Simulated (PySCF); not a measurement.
# Multinuclear NMR of C$_{4}$H$_{5}$N$_{3}$O$_{2}$

Molfile (atoms numbered from 1):
```
C4H5N3O2
     RDKit          3D

 14 14  0  0  0  0  0  0  0  0999 V2000
   -2.7421    0.3693   -0.2971 C   0  0  0  0  0  0  0  0  0  0  0  0
   -1.3379    0.5791   -0.3101 O   0  0  0  0  0  0  0  0  0  0  0  0
   -0.5983   -0.4320    0.1457 C   0  0  0  0  0  0  0  0  0  0  0  0
   -1.0505   -1.4736    0.5542 O   0  0  0  0  0  0  0  0  0  0  0  0
    0.8413   -0.1358    0.0969 C   0  0  0  0  0  0  0  0  0  0  0  0
    1.9043   -0.9722    0.5015 C   0  0  0  0  0  0  0  0  0  0  0  0
    3.0334   -0.3246    0.2922 N   0  0  0  0  0  0  0  0  0  0  0  0
    2.6593    0.8326   -0.2096 N   0  0  0  0  0  0  0  0  0  0  0  0
    1.3736    1.0007   -0.3483 N   0  0  0  0  0  0  0  0  0  0  0  0
   -3.0890    0.1866    0.7226 H   0  0  0  0  0  0  0  0  0  0  0  0
   -3.1879    1.2758   -0.6976 H   0  0  0  0  0  0  0  0  0  0  0  0
   -3.0018   -0.4938   -0.9144 H   0  0  0  0  0  0  0  0  0  0  0  0
    1.8694   -1.9588    0.9109 H   0  0  0  0  0  0  0  0  0  0  0  0
    3.3255    1.5461   -0.4690 H   0  0  0  0  0  0  0  0  0  0  0  0
  1  2  1  0
  2  3  1  0
  3  4  2  0
  3  5  1  0
  5  6  1  0
  6  7  2  0
  7  8  1  0
  8  9  1  0
  9  5  2  0
  1 10  1  0
  1 11  1  0
  1 12  1  0
  6 13  1  0
  8 14  1  0
M  END
```

In vacuum, a single conformation, no relativistic terms, equivalent nuclei averaged. Geometry from GFN2-xTB; PBE0/pcSseg-1 with gauge-including orbitals; PySCF.

Question: Predict the 15N NMR data.

Answer: 
```
atoms                         environment  σ (ppm)  δ (ppm)
   N9  pyridine-type nitrogen of an azole   -105.5    -50.8
   N7  pyridine-type nitrogen of an azole    -96.0    -59.6
   N8          pyrrole-type ring nitrogen      3.7   -151.5
```

Shieldings were converted by a linear fit to measured shifts: 15N (scatter 6.3 ppm rms vs CH3NO2, solution or neat liquid). A few per cent of atoms miss by over 2 rms, more outside the fitted compound classes.

On a 500 MHz spectrometer 15N resonates near 50.7 MHz, so 1 ppm is 50.7 Hz.

Question: Predict the 17O NMR data.

Answer: 
```csv
atoms,environment,σ (ppm),δ (ppm)
O4,ester carbonyl oxygen,-88.6,347.4
O2,ester alkoxy oxygen,148.8,131.1
```

Shieldings were converted by a linear fit to measured shifts: 17O: δ = 266.70 − 0.911σ (rms 10.7 ppm, 155 shifts, 12.2 ppm with the 3 outliers that the fit left out vs liquid water, solution or neat liquid). A few per cent of atoms miss by over 2 rms, more outside the fitted compound classes.

On a 300 MHz spectrometer 17O resonates near 40.7 MHz, so 1 ppm is 40.7 Hz.

Timing: the PBE0/pcSseg-1 NMR shielding run behind this (14 atoms in its input) took 14 s of wall time on one thread of AMD EPYC 9R45, with a peak memory of 0.79 GiB. The host was shared, so the time is rough.
